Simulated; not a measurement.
Saddle point of CH$_{5}$AlCl$_{2}$O, singlet (CH₃AlCl₂ ([CH3][Al]([Cl])[Cl]) + H₂O → AlHCl₂O ([OH][Al]([Cl])[Cl]) + CH₄; bonds formed: C2–H5; dative contacts that become bonds: Al1–O6; bonds broken: Al1–C2, H5–O6), PBE0-D4/def2-TZVP structure:

```csv
atom,x (Å),y (Å),z (Å)
Al1,-0.8300,0.5627,-0.0056
C2,1.1865,0.0522,-0.1914
Cl3,-1.8813,0.4246,-1.8232
Cl4,-1.0763,2.2895,1.1477
H5,0.1935,-0.8362,0.4147
O6,-0.9054,-1.0267,0.8961
H7,1.2520,0.5962,-1.1433
H8,1.7595,0.5948,0.5611
H9,1.7091,-0.8879,-0.4027
H10,-1.4077,-1.7690,0.5465
```

Energies are electronic, without zero-point energy. Barriers and step energies count from the start structure reached by relaxing down the imaginary mode; all methods use the PBE0-D4 structures, on which another method's saddle can fall below an end. Computed with an electronic-structure code (basis: def2-TZVPP, with def2-QZVPP for the basis limit); correlated methods freeze the cores. B3LYP uses VWN-RPA correlation. Extrapolation: Hartree–Fock as exp(−7.88 √X), correlation as X^−2.97.

| method | barrier (kcal/mol) | step energy (kcal/mol) |
| --- | --- | --- |
| SPW92 | 12.74 | -6.66 |
| PBE-D4 | 16.88 | -9.71 |
| BLYP-D4 | 19.34 | -12.42 |
| r2SCAN-D4 | 18.26 | -10.29 |
| B97M-V | 22.22 | -10.75 |
| PBE0-D4 | ? | -8.67 |
| B3LYP-D4 | 21.61 | -11.35 |
| r2SCAN0-D4 | 20.79 | -9.34 |
| BHLYP-D4 | ? | -10.53 |
| CAM-B3LYP-D4 | 22.09 | -10.57 |
| wB97X-V | 22.43 | -9.76 |
| wB97M-V | 22.51 | -9.51 |
| B2PLYP | 22.22 | -11.33 |
| PBE-QIDH | 21.97 | -8.89 |
| RPA on PBE | ? | -10.85 |
| HF | 33.64 | -11.53 |
| MP2 | 21.49 | -10.61 |
| CCSD | 24.90 | -10.35 |
| CCSD(T) | 23.11 | -10.27 |

Task: Fill in the withheld barriers. (An estimate is asked for; the value comes from the calculation.)

Result: The calculation gives: RPA on PBE 22.58; PBE0-D4 20.04; BHLYP-D4 25.48 kcal/mol. Each is the energy of the saddle less that of the start structure, by the same method.

For comparison, the barrier by CCSD(T) at an estimated basis limit (MP2 extrapolated from triple and quadruple zeta, plus CCSD(T) − MP2 in triple zeta) is 23.09 kcal/mol.

No T1 diagnostic of these runs exceeds 0.010.

The step is the kind of ligand exchange by which a precursor binds to a hydroxyl group, or is hydrolysed, in atomic layer deposition of oxides.

Labels in which every atom is bracketed show which atoms are joined, not bond orders.

For scale, one of the runs: CCSD(T)/def2-TZVPP, 258 basis functions, launched by `dft run in.yaml --threads 8 --pin off --events-out ev --progress --plain --max-ram 19148MiB`. Hardware: 8 CPU threads of an Intel Xeon, shared host. Wall time 100 s; peak host memory 5.6 GiB.
